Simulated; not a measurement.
The cerium ion Ce2+, configuration [Kr] 4d10 4f4 5p6 (not the ground configuration).

Calculated with a radial shooting solver on a logarithmic mesh with Libxc functionals: non-relativistic Kohn-Sham, r2SCAN, spin-polarised, spherical densities, point nucleus; open shells are filled with parallel spins first (spin-orbit coupling, left out, can overturn this in heavy ions); meta-GGA in the generalised Kohn-Sham scheme; relativity is left out, which matters for an element this heavy.

Energy parts (Ry):
| part | energy |
|---|---|
| total | -17133.8324 |
| kinetic | 17128.2403 |
| electron-nucleus | -40557.8670 |
| Hartree | 6702.0899 |
| exchange-correlation | -406.2955 |

Orbitals (lengths in bohr, moments of r in powers of bohr; r(90%) holds 90 % of the orbital's charge):
\begin{tabular}{lrrrr}
orbital & occ. & eigenvalue (Ry) & r(90%) & <1/r> \\ \hline
1s up & 1 & -2819.584 & 0.0466 & 57.46 \\
1s down & 1 & -2819.585 & 0.0466 & 57.46 \\
2s up & 1 & -439.7281 & 0.172 & 13.28 \\
2s down & 1 & -439.7304 & 0.172 & 13.28 \\
2p up & 3 & -415.6345 & 0.154 & 13.29 \\
2p down & 3 & -415.6359 & 0.154 & 13.29 \\
3s up & 1 & -94.86038 & 0.428 & 4.940 \\
3s down & 1 & -94.77419 & 0.428 & 4.943 \\
3p up & 3 & -84.42501 & 0.423 & 4.863 \\
3p down & 3 & -84.34468 & 0.422 & 4.866 \\
3d up & 5 & -65.06321 & 0.396 & 4.738 \\
3d down & 5 & -65.00327 & 0.396 & 4.742 \\
4s up & 1 & -19.33379 & 0.965 & 2.061 \\
4s down & 1 & -19.10171 & 0.964 & 2.063 \\
4p up & 3 & -15.42531 & 1.01 & 1.963 \\
4p down & 3 & -15.18784 & 1.01 & 1.965 \\
4d up & 5 & -8.60785 & 1.14 & 1.747 \\
4d down & 5 & -8.35973 & 1.14 & 1.749 \\
4f up & 4 & -0.94593 & 2.25 & 1.107 \\
4f down & 0 & -0.71393 & 2.47 & 1.068 \\
5p up & 3 & -2.44350 & 2.68 & 0.7007 \\
5p down & 3 & -2.31937 & 2.74 & 0.6819 \\
\end{tabular}

The highest occupied level is 4f up at -12.870 eV. Virial ratio -V/T = 2.00033. The density falls to 0.001 e/bohr^3 at r = 3.81 bohr.

Run time: the run behind this took 0.25 s on one thread (processor not recorded).
